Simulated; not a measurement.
Results of a calculation; reference values are marked as such.
All-electron atom: the promethium ion Pm2+ in [Xe] 4f5.

Level of theory: Dirac Kohn-Sham, LDA (Slater exchange, Perdew-Wang correlation), spin-unpolarised, spherical densities, finite nucleus; open shells fill j = l - 1/2 first; Fermi nuclear charge, rms radius 4.962 fm (a radial shooting solver on a logarithmic mesh with Libxc functionals).

Energy parts (hartree):
part                       energy
total                 -10018.8918
kinetic                10829.7551
electron-nucleus      -24491.5838
Hartree                 3865.2000
exchange-correlation    -222.2631

Orbitals (lengths in bohr, moments of r in powers of bohr; <r^-3> diverges for s and p1/2; r(max) is where P^2 peaks):
| orbital | occ. | eigenvalue (hartree) | <r> | <1/r> | r(max) | <r^-3> | small-component weight |
|---|---|---|---|---|---|---|---|
| 1s1/2 | 2 | -1651.630 | 0.02320 | 67.36 | 0.01480 | - | 5.12e-02 |
| 2s1/2 | 2 | -268.8516 | 0.09853 | 15.98 | 0.08403 | - | 1.12e-02 |
| 2p1/2 | 2 | -254.7485 | 0.08247 | 15.97 | 0.06371 | - | 1.13e-02 |
| 2p3/2 | 4 | -234.1856 | 0.08899 | 14.29 | 0.06926 | 8403 | 1.05e-02 |
| 3s1/2 | 2 | -58.97042 | 0.2605 | 5.795 | 0.2391 | - | 3.50e-03 |
| 3p1/2 | 2 | -52.90599 | 0.2500 | 5.714 | 0.2259 | - | 3.44e-03 |
| 3p3/2 | 4 | -48.77326 | 0.2626 | 5.292 | 0.2378 | 1739 | 3.23e-03 |
| 3d3/2 | 4 | -38.18656 | 0.2340 | 5.167 | 0.1897 | 289.2 | 3.12e-03 |
| 3d5/2 | 6 | -37.28991 | 0.2379 | 5.061 | 0.1931 | 260.1 | 3.06e-03 |
| 4s1/2 | 2 | -12.08594 | 0.5933 | 2.416 | 0.5525 | - | 1.10e-03 |
| 4p1/2 | 2 | -9.77900 | 0.6084 | 2.311 | 0.5588 | - | 1.03e-03 |
| 4p3/2 | 4 | -8.87199 | 0.6374 | 2.168 | 0.5845 | 382.2 | 9.55e-04 |
| 4d3/2 | 4 | -5.06994 | 0.6832 | 1.947 | 0.5980 | 53.16 | 7.98e-04 |
| 4d5/2 | 6 | -4.90890 | 0.6936 | 1.912 | 0.6065 | 47.21 | 7.78e-04 |
| 4f5/2 | 5 | -0.57222 | 1.028 | 1.319 | 0.6348 | 5.655 | 4.07e-04 |
| 4f7/2 | 0 | -0.55479 | 1.045 | 1.303 | 0.6402 | 5.455 | 3.99e-04 |
| 5s1/2 | 2 | -2.02587 | 1.438 | 0.9260 | 1.289 | - | 2.33e-04 |
| 5p1/2 | 2 | -1.40524 | 1.619 | 0.8136 | 1.411 | - | 1.83e-04 |
| 5p3/2 | 4 | -1.28201 | 1.709 | 0.7634 | 1.487 | 51.29 | 1.65e-04 |

The highest occupied level is 4f5/2 at -15.571 eV. The electron density at the nucleus is 4.907e+05 e/bohr^3.

Cost: the calculation behind this took 0.19 s of wall time on one thread (processor not recorded).
